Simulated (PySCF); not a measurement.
Job file and geometry (Å, from GFN2-xTB) of an NMR shielding run on `FC(F)(F)C1=[CH][GeH2][CH]=C1`, C$_{5}$H$_{5}$F$_{3}$Ge, PySCF 2.14.0, density-fitted response routines, GIAO PBE0/pcSseg-1 NMR shielding, non-relativistic, gas phase; density fitting, a coarse starting grid and PySCF grid level 2 are the driver's defaults:

```
$ OMP_NUM_THREADS=1 python probes_run.py task.json out

{"job": {"kind": "nmr", "xc": "PBE0", "basis": "pcSseg-1"}, "charge": 0, "multiplicity": 1}
F      2.682228     1.101190     0.418463
C      2.086460    -0.002376    -0.054878
F      2.589233    -1.036459     0.646089
F      2.527314    -0.162130    -1.317877
C      0.590306     0.056953     0.014348
C     -0.095252     1.110343     0.471205
Ge    -1.997005     0.684027     0.328458
C     -1.481389    -1.052731    -0.398110
C     -0.148088    -1.115644    -0.454438
H      0.390717     2.001351     0.828426
H     -2.715309     0.655368     1.640925
H     -2.730930     1.590217    -0.609443
H     -2.110387    -1.865164    -0.717365
H      0.411425    -1.965416    -0.817966
```

**Question.** What does the program print?

**Answer.** 
```
coarse grid: 61576 points
cycle   1  E = -2568.8157464874  dE =  8.579e-01  |g| = 1.234e+00  |ddm| = 3.765e+00
cycle   2  E = -2568.6518858996  dE =  1.639e-01  |g| = 1.587e+00  |ddm| = 1.438e+00
cycle   3  E = -2568.9950915136  dE = -3.432e-01  |g| = 1.757e-01  |ddm| = 9.392e-01
cycle   4  E = -2568.9988210124  dE = -3.729e-03  |g| = 9.631e-02  |ddm| = 1.985e-01
cycle   5  E = -2569.0006640973  dE = -1.843e-03  |g| = 2.229e-02  |ddm| = 9.543e-02
cycle   6  E = -2569.0007701395  dE = -1.060e-04  |g| = 3.970e-03  |ddm| = 1.978e-02
cycle   7  E = -2569.0007728575  dE = -2.718e-06  |g| = 7.853e-04  |ddm| = 3.637e-03
final grid: 130752 points
cycle   8  E = -2569.0007882847  dE =  9.776e-08  |g| = 1.092e-03  |ddm| = 2.409e-03
cycle   9  E = -2569.0007879172  dE =  3.675e-07  |g| = 1.659e-03  |ddm| = 2.368e-03
cycle  10  E = -2569.0007885583  dE = -6.411e-07  |g| = 1.995e-04  |ddm| = 1.469e-03
cycle  11  E = -2569.0007885690  dE = -1.075e-08  |g| = 2.400e-05  |ddm| = 1.930e-04
cycle  12  E = -2569.0007885691  dE = -1.046e-10  |g| = 5.750e-06  |ddm| = 1.972e-05
converged SCF energy = -2569.0007885691

GIAO shielding tensors (ppm)
atom      isotropic    diamagn.    paramagn.     s11        s22        s33       span
  0 F      264.607     472.512    -207.906    184.554    259.443    349.823    165.269
  1 C       55.466     239.894    -184.427     49.707     50.287     66.404     16.696
  2 F      249.833     473.392    -223.559    165.466    244.094    339.939    174.472
  3 F      248.292     473.414    -225.122    163.745    242.301    338.830    175.086
  4 C       31.928     264.989    -233.061    -75.526     53.990    117.321    192.847
  5 C       47.262     253.851    -206.589    -56.238     22.802    175.222    231.459
  6 Ge    1470.967    2754.160   -1283.193   1328.321   1480.514   1604.064    275.743
  7 C       48.121     259.114    -210.993    -56.511     33.689    167.187    223.698
  8 C       35.820     251.124    -215.305    -81.957     47.484    141.932    223.889
  9 H       24.612      32.044      -7.432     22.727     22.833     28.275      5.548
 10 H       26.985      28.164      -1.179     20.636     21.192     39.128     18.492
 11 H       26.996      28.175      -1.178     20.675     21.194     39.120     18.446
 12 H       25.024      30.721      -5.697     23.681     25.010     26.382      2.701
 13 H       24.343      30.815      -6.472     22.097     22.381     28.552      6.455
```

Relativistic effects, spin–orbit coupling among them, are left out; they matter for Ge and for the light atoms bonded to it.

Size and cost of the density-fitted run: 202 basis functions, 40 s wall time on 1 thread of an Arm Neoverse V1, shared host; peak memory 1 GiB.
